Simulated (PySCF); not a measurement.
# Radial density of Po³⁺ (polonium, charge +3)

UHF, [Xe] 4f14 5d10 6s2 6p1, 2P determinant. Calculation: PySCF 2.14, in x2c-QZVPPall; scalar relativity by spin-free X2C-1e.

```
r (bohr)  4πr²ρ (e/bohr)  4πr²(ρα − ρβ)
  0.0172           105.4         0.0078
  0.0289           122.6         0.0148
  0.0486           160.5         0.0054
  0.0817           125.1        -0.0012
   0.137           150.8         0.0213
   0.231           86.76         0.0106
   0.389           96.41         0.0116
   0.654           32.65         0.1095
    1.10           18.81        -0.0468
    1.85           4.257         0.5388
    3.11          0.5414         0.2778
    5.24        0.007280         0.0061
```

Densities and radii are taken from the X2C orbitals without a picture-change correction, which distorts them close to the nucleus.

Spin-orbit coupling, absent here, splits the open shell strongly.

Q: Where is the radial spin density 4πr²(ρα − ρβ) most negative, and why is it negative at all?

A: Around r = 1.10 bohr, down to -0.0468 e/bohr: exchange with the open shell polarises the paired shells in an unrestricted calculation.
